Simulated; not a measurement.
The numbers below are computed, except where a source is named.
The germanium ion Ge4+, 28 electrons, occupied as [Ar] 3d10 (the NIST ground configuration).

Code: a radial shooting solver on a logarithmic mesh with Libxc functionals. Model: Dirac Kohn-Sham, PBE, spin-unpolarised, spherical densities, finite nucleus; Fermi nuclear charge, rms radius 4.0742 fm.

Energy parts (Ry):
| part | energy |
|---|---|
| total | -4190.19410 |
| kinetic | 4279.06361 |
| electron-nucleus | -10010.58389 |
| Hartree | 1698.14812 |
| exchange-correlation | -156.82193 |

Orbitals (lengths in bohr, moments of r in powers of bohr; r(max) is where P^2 peaks):
orbital  occ.  eigenvalue (Ry)   <1/r>   r(max)  small-component weight
1s1/2       2        -809.0754   32.38  0.03072                1.34e-02
2s1/2       2        -104.4015   7.150   0.1761                2.60e-03
2p1/2       2        -93.26958   7.112   0.1392                2.58e-03
2p3/2       4        -90.92591   6.918   0.1421                2.53e-03
3s1/2       2        -15.99242   2.293   0.5426                5.95e-04
3p1/2       2        -12.31765   2.167   0.5377                5.45e-04
3p3/2       4        -12.00280   2.121   0.5461                5.31e-04
3d3/2       4         -5.76110   1.812   0.5014                4.08e-04
3d5/2       6         -5.71712   1.800   0.5042                4.04e-04
4s1/2       0         -3.84329  0.7506    1.575                1.02e-04
4p1/2       0         -3.03149  0.6605    1.763                8.32e-05
4p3/2       0         -2.99704  0.6525    1.785                8.20e-05

The highest occupied level is 3d5/2 at -77.785 eV. The density falls to 0.001 e/bohr^3 at r = 2.36 bohr. The electron density at the nucleus is 3.169e+04 e/bohr^3. Summed over all electrons, <r^2> = 10.67 bohr^2, which gives a Langevin (diamagnetic) susceptibility term of -8.45 x 10^-6 cm^3/mol. For comparison, the ionisation energy in NIST's Atomic Spectra Database is 90.50 eV (measured). In exact Kohn-Sham theory the highest level is minus the ionisation energy, but local and semilocal functionals leave it too shallow, through self-interaction and a potential that decays too fast; potentials with the right tail come closer.

Timing: the run behind this took 0.13 s of wall time on one thread (processor not recorded).
